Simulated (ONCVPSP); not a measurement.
## Pseudopotential generation for Pt: ONCV, PBE, scalar-relativistic.

ONCVPSP 4.0.1 input, shortened (lines: element, Z, core and valence counts, functional; n l f; lmax; l rc ep ncon nbas qcut; lloc lpopt rc5 dvloc0; l nproj debl; icmod fcfact rcfact), PBE, scalar-relativistic:

```
  Pt 78.00   12    3        4      upf
    1    0    2.00
    2    0    2.00
    2    1    6.00
    3    0    2.00
    3    1    6.00
    3    2   10.00
    4    0    2.00
    4    1    6.00
    4    2   10.00
    4    3   14.00
    5    0    2.00
    5    1    6.00
    5    2    9.00
    6    0    0.50
    6    1    0.50
    2
    0    1.95    0.00    4    8    4.30
    1    3.75    0.00    4    8    1.70
    2    2.45    0.00    4    8    6.70
    4    3    1.75    0.00
    0    2    2.70
    1    2    2.50
    2    2    1.80
    2    0.75    0.80
```

All-electron outer shells of the reference configuration (PBE, scalar-relativistic, ld1.x):

```csv
shell,level (eV),outermost node (bohr),outermost maximum (bohr)
4f,-71.15,–,0.38
5p,-57.12,0.53,0.98
5d,-7.20,0.57,1.26
6s,-6.46,1.14,2.35
6p,-1.40,1.36,3.55
```

Question: Does this generation succeed?

Answer: No. ONCVPSP 4.0.1 stopped with "ERROR pspot: first pseudo wave function has node, program will stop": the optimised pseudo-wave of the first projector has a node, so the radial equation cannot be inverted for a potential. It happened in the s channel.

Run time: the ONCVPSP run behind this lasted 0.36 s of wall time on one thread (processor not recorded).
